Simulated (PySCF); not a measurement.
C3H8BN, SMILES B(C=C)(N)C.

Geometry optimised at B3LYP-D3(BJ)/def2-SVP. This is a generated structure with no PubChem entry under its InChIKey; it may be hypothetical. One conformer was computed; it need not be the lowest.

Two levels are set side by side: TDA-PBE/def2-SVPD (PySCF) and TDA-CAM-B3LYP/def2-SVPD (PySCF). Vertical, same geometry. The lowest singlet is HOMO−2→LUMO 48 %, HOMO→LUMO 44 % with PBE and HOMO−2→LUMO 66 %, HOMO−1→LUMO 18 %, HOMO→LUMO 11 % with the other functional; states are paired by order. Differences are taken from unrounded values.

| quantity | TDA-CAM-B3LYP | TDA-PBE | TDA-PBE minus TDA-CAM-B3LYP |
|---|---|---|---|
| lowest singlet excitation (eV) | 6.48 | 5.77 | -0.71 |
| lowest triplet excitation (TDA) (eV) | 3.97 | 3.99 | 0.02 |
| first bright state (f over 0.05) (eV) | 6.73 | 5.77 | -0.97 |
| its oscillator strength | 0.25 | 0.09 | -0.16 |

A lower first singlet is the usual sign of a functional without exact exchange. Differences between two approximate levels are no errors against the true value.

Rough cost on one machine, each run with all the roots and properties that it gave: TDA-CAM-B3LYP against TDA-PBE about 4 times.
